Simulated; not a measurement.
Reactions of CH8GeSSi (`[CH3][GeH]([SiH3])[SH]`).

Computed with an electronic-structure code on PBE0-D4/def2-TZVP structures; ΔE is electronic, products minus reactants. CBS: MP2 limit from def2 TZ/QZ plus the TZ coupled-cluster correction, frozen cores. This one scheme is used for every species. Open shells (•) are unrestricted, without spin–orbit coupling. For Ge outer-core shells are correlated without core-valence functions, which leaves a few kJ/mol of doubt a bond. Scalar relativity is left out up to krypton. Each species was taken in one conformer, which may not be the lowest.

(1) Order these by ΔE at CCSD(T)/CBS, lowest first. (Estimate.)
A. `[CH3][GeH]([SiH3])[SH]` + CH₃OH → `C[O][GeH]([CH3])[SH]` + SiH₄
B. `[CH3][GeH]([SiH3])[SH]` + `O[SiH](S)Cl` → `O[Si]([SiH3])(S)Cl` + `[CH3][GeH2][SH]`
C. `[CH3][GeH]([SiH3])[SH]` → `[CH3][GeH2][SH]` + `[SiH2]`
D. `[CH3][GeH]([SiH3])[SH]` → `[CH3][GeH][SH]`• + `[SiH3]`•
E. `[CH3][GeH]([SiH3])[SH]` + `CCO` → `CCO[SiH3]` + `[CH3][GeH2][SH]`
F. `[CH3][GeH]([SiH3])[SH]` → `[CH3][GeH]` + `[SiH3]S`

Largest T1 diagnostic: 0.015, for `[SiH3]`•.

Answers

(1) E (-69.1 kJ/mol), A (-25.6 kJ/mol), B (+19.8 kJ/mol), F (+177.5 kJ/mol), C (+255.1 kJ/mol), D (+317.1 kJ/mol).

Wall-clock times of runs on species here: PBE0-D4/def2-TZVP vibrational analysis (12 runs), 0.9 s to 2.2 min each. They ran on 2 to 4 threads of AMD EPYC 7R13 or Arm Neoverse V1 (where recorded). Some shared hosts; development build.
